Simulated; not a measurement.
Program: an electronic-structure code. Geometries: PBE0-D4/def2-TZVP. ΔE: electronic, gas phase. CCSD(T)/CBS is the MP2 limit (def2-TZVPP, def2-QZVPP) plus CCSD(T) − MP2 in def2-TZVPP, frozen cores. DFT in def2-TZVPP. B3LYP here is the variant with VWN-RPA as its local correlation; programs differ in this. One conformer a species, not always the lowest.

`O=CC1([SiH3])O[SiH2]1` → `O[Si]1([SiH3])C=CO1`  (isomerisation)

| level | ΔE (kJ/mol) | difference from CCSD(T)/CBS |
| --- | --- | --- |
| PBE-D4 | -199.5 | 18.0 |
| r2SCAN-D4 | -207.3 | 10.2 |
| PBE0-D4 | -214.4 | 3.1 |
| B3LYP-D4 | -201.6 | 15.9 |
| ωB97X-V | -206.5 | 11.0 |
| ωB97M-V | -209.3 | 8.2 |
| B2PLYP | -207.4 | 10.1 |
| PBE | -201.2 | 16.3 |
| r2SCAN | -207.7 | 9.8 |
| PBE0 | -215.7 | 1.8 |
| B3LYP | -204.3 | 13.2 |
| HF/def2-TZVPP | -217.4 | 0.1 |
| MP2/def2-TZVPP | -214.2 | 3.3 |
| SCS-MP2/def2-TZVPP | -206.4 | 11.1 |
| CCSD/def2-TZVPP | -215.1 | 2.4 |
| CCSD(T)/def2-TZVPP | -211.7 | 5.8 |
| HF/def2-QZVPP | -217.5 | 0.0 |
| MP2/def2-QZVPP | -217.6 | -0.1 |
| SCS-MP2/def2-QZVPP | -210.2 | 7.3 |
| HF/CBS(def2) | -217.5 | 0.0 |
| MP2/CBS(def2) | -220.1 | -2.6 |
| CCSD/CBS(def2) | -221.0 | -3.5 |
| CCSD(T)/CBS | -217.5 | 0 |

Largest T1 diagnostic among the species: 0.016.

In def2-TZVPP, CCSD(T) changes the Hartree–Fock value by +5.8 kJ/mol (the triples alone add +3.5 kJ/mol) and MP2 changes it by +3.2 kJ/mol. From PBE to PBE0 (25 % exact exchange), in def2-TZVPP and without D4, ΔE moves by −14.6 kJ/mol.

CCSD(T)/CBS has its own doubt, a few kJ/mol and more with outer-core shells, so smaller differences from it don't rank the levels.

Wall-clock times of runs on species here (12 atoms): PBE-D4/def2-TZVPP single point (2 runs), 3.4 to 4.1 s each; r2SCAN-D4/def2-TZVPP single point (2 runs), 6.5 to 8 s each; B3LYP-D4/def2-TZVPP single point (2 runs), 7.5 to 9 s each; wB97M-V/def2-TZVPP single point (2 runs), 16 to 20 s each; MP2/def2-QZVPP single point (2 runs), 32 to 54 s each; CCSD(T)/def2-TZVPP single point (2 runs), 5.3 to 7.3 min each. They ran on 4 threads of Arm Neoverse V1. The hosts were shared with other jobs. The program was a development build.
